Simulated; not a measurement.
CH3BClFO can be A, `COB(F)Cl`, or B, `OBC(F)Cl`.

Calculated with an electronic-structure code (gas phase, PBE0-D4/def2-TZVP geometries, no zero-point term in ΔE). CBS: MP2 limit from def2 TZ/QZ plus the TZ coupled-cluster correction, frozen cores. Functionals use def2-TZVPP. B3LYP here is the variant with VWN-RPA as its local correlation; programs differ in this. Each species was taken in one conformer, which may not be the lowest.

Task: Which isomer does CCSD(T)/CBS put lower? Give the gap. (Estimate.)

Result: The calculation gave: A, by 277.3 kJ/mol.

Task: Give E(B) − E(A) in kJ/mol with B3LYP, ωB97M-V, CCSD(T)/def2-TZVPP, CCSD(T)/def2-SVP, B2PLYP, HF/def2-TZVPP, CCSD/def2-TZVPP. (Best estimate.)

Result: the program gave: B3LYP 275.6, ωB97M-V 275.1, CCSD(T)/def2-TZVPP 279.9, CCSD(T)/def2-SVP 299.3, B2PLYP 280.2, HF/def2-TZVPP 296.1, CCSD/def2-TZVPP 282.9. None reverses the order clearly.

Task: Does the order hold for the free energy at 298.15 K (harmonic terms from PBE0-D4)? (An estimate is asked.)

Result: the program gave: Yes: G(B) − G(A) = +276.0 kJ/mol, for one conformer each. Modes under 60 cm⁻¹, often nearly free rotors, make the harmonic entropy too high.

Largest T1 diagnostic: 0.013.

Leaving LDA and LC-ωPBE aside and taking each functional with its dispersion term where it has one, the values, not all of them listed here, spread over 26.1 kJ/mol, from revPBE-D4 to B97M-V. LDA lies +6.3 kJ/mol from PBE without D4. From PBE to PBE0 (25 % exact exchange), in def2-TZVPP and without D4, E(B) − E(A) moves by +10.4 kJ/mol.

Wall times of runs on species here (8 atoms): revPBE-D4/def2-TZVPP single point (2 runs), 2.1 to 2.5 s each; LC-wPBE/def2-TZVPP single point, 3.1 s; wB97M-V/def2-TZVPP single point (2 runs), 8.5 to 14 s each; PBE0-D4/def2-TZVP vibrational analysis (2 runs), 1.9 to 2.3 min each. They ran on 2 threads of Arm Neoverse V1 (where recorded). Some hosts were shared, and the program was a development build.
